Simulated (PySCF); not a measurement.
Structure from 2D NMR

Compound of formula C2H12O2SSi3. Correlations simulated from computed shifts and the bond graph:

HSQC (one-bond C–H):
```csv
δH,δC
2.76,43.3
```

HMBC (two and three bonds, from the bond graph):
```csv
δH,δC
4.08,28.9
2.76,28.9
```

Carbons without hydrogens: δ 28.9.

Non-relativistic, one computed conformer, no solvent model, one averaged value for each set of equivalent atoms. PBE0-D3(BJ)/def2-SVP structure; shielding tensors at PBE0/pcSseg-1 (GIAO); PySCF.

Chemical shifts δ = σref − σ; ¹H, ¹³C against TMS, all at this level.

Exchangeable hydrogens are left out of these lists.

Which molecule is this?

Results:

SMILES [SiH3]C(S(C)(=O)=O)([SiH3])[SiH3].

Mapped SMILES: `[CH3:1][S:2](=[O:3])(=[O:4])[C:5]([SiH3:6])([SiH3:7])[SiH3:8]` (H(Xn): hydrogen on atom n).

δC 43.3 is C1, a methyl carbon bonded to S (δH 2.76). δC 28.9 is C5, a fully substituted sp3 carbon bonded to S and 3 Si. HMBC from δH 4.08 reaches the proton-free carbon C5. HMBC from δH 2.76 reaches the proton-free carbon C5.

The data come from this structure; uniqueness wasn't tested.

Shifts are as computed. Against solution values, carbons near 30 ppm lie about +2 ppm off and those near 130 ppm about +5 ppm. Of 1309 compounds with measured shifts, 239 miss one by over three times the rms of a fit or turn the order of signals round; such compounds aren't used in these exercises.

Timing: the PBE0/pcSseg-1 NMR shielding run behind this (20 atoms in its input) needed 93 s of wall time on one thread of Arm Neoverse N1, with a peak memory of 1.1 GiB. The host was shared with other jobs.
